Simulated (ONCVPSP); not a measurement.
Building the ONCV potential for neodymium (PBE, scalar-relativistic).

The input file (ONCVPSP 4.0.1):

```
# ATOM AND REFERENCE CONFIGURATION
# atsym  z   nc   nv     iexc    psfile
  Nd 60.00    9    5        4      upf
#
#   n    l    f
    1    0    2.00
    2    0    2.00
    2    1    6.00
    3    0    2.00
    3    1    6.00
    3    2   10.00
    4    0    2.00
    4    1    6.00
    4    2   10.00
    4    3    4.00
    5    0    2.00
    5    1    6.00
    5    2    0.50
    6    0    1.50
#
# PSEUDOPOTENTIAL AND OPTIMIZATION
# lmax
    3
#
#   l,   rc,      ep,       ncon, nbas, qcut
    0    2.15    0.00    4    9    4.50
    1    1.95    0.00    4    8    3.90
    2    3.95    0.00    3    8    3.50
    3    1.30    0.00    4    9   12.00
#
# LOCAL POTENTIAL
# lloc, lpopt,  rc(5),   dvloc0
    3    5    1.30    0.00
#
# VANDERBILT-KLEINMAN-BYLANDER PROJECTORs
# l, nproj, debl
    0    2    1.80
    1    2    2.20
    2    2    1.40
    3    0    1.70
#
# MODEL CORE CHARGE
# icmod, fcfact, rcfact
    3    6.00    1.35
#
# LOG DERIVATIVE ANALYSIS
# epsh1, epsh2, depsh
   -3.00    5.00    0.02
#
# OUTPUT GRID
# rlmax, drl
    6.00    0.01
#
# TEST CONFIGURATIONS
# ncnf
    4
# nvcnf
#   n    l    f
    5
    4    3    4.00
    5    0    2.00
    5    1    6.00
    5    2    0.00
    6    0    2.00
#
    5
    4    3    4.00
    5    0    2.00
    5    1    6.00
    5    2    0.00
    6    0    1.00
#
    5
    4    3    4.00
    5    0    2.00
    5    1    6.00
    5    2    0.00
    6    0    0.00
#
    6
    4    3    4.00
    5    0    2.00
    5    1    6.00
    5    2    0.00
    6    0    0.00
    6    1    2.00
#
```

Command:

```bash
oncvpsp.x < Nd.dat > Nd.out
```

Resulting log (shortened: citation, most of the input echo, consistency checks and plot data are left out):

```
ONCVPSP  (Optimized Norm-Conservinng Vanderbilt PSeudopotential)
scalar-relativistic version 4.0.1

sratom123: lschfb convergence ERROR n,l,iter=   4   3   4
```

The run stopped because the all-electron bound-state solver failed for one shell.

The run took about 0.04 s on one core of a shared server CPU.
